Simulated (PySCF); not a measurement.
ClLi (SMILES [Li][Cl]), singlet, geometry from GFN2-xTB (such geometries of metal compounds can be far from the true shape).

The PySCF input:
```python
from pyscf import gto, scf, dft

mol = gto.M(
    atom='''
Li   -0.00000000   -0.00000000   -1.66311369
Cl    0.00000000    0.00000000    0.29349065
''',
    basis='6-31g**',
    verbose=4,
)

mf = dft.RKS(mol)
mf.xc = 'blyp'
mf.kernel()
```

Task: Give the nuclear repulsion energy at the level BLYP/6-31G** (PySCF).

Result: 13.7933 Eh

Task: Estimate the Mulliken (on the basis functions themselves) charges in atom order that BLYP/6-31G** returns for this input.

Result: Li1 0.33, Cl2 -0.33

Task: Predict the total energy from BLYP/6-31G**.

Result: -467.759544 Ha
